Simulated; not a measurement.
Family: M6O4(OH)4(formate)12 clusters. Isolated molecules, 0 K electronic values unless said otherwise. Each species was relaxed from one start; no search for lower structures was made at this level. Multiplicities of some members were assumed. In the def2 sets, heavy atoms carry core potentials.

Method: PBE0-D3(BJ)/def2-SVP // PBE-D3(BJ)/def2-SVP. All candidates: neutral, multiplicity 1.

| Property | Value |
|---|---|
| HOMO–LUMO gap | 6.64 eV |
| LUMO | -1.43 eV |
| HOMO | -8.06 eV |

**Question.** Which member has these values?
A. Zr6O4(OH)4(HCO2)12
B. Zr5TiO4(OH)4(HCO2)12
C. Hf6O4(OH)4(HCO2)12

**Answer.** C, Hf6O4(OH)4(HCO2)12. The others give Zr6O4(OH)4(HCO2)12: 6.47 eV, -1.62 eV, -8.08 eV; Zr5TiO4(OH)4(HCO2)12: 5.38 eV, -2.67 eV, -8.05 eV
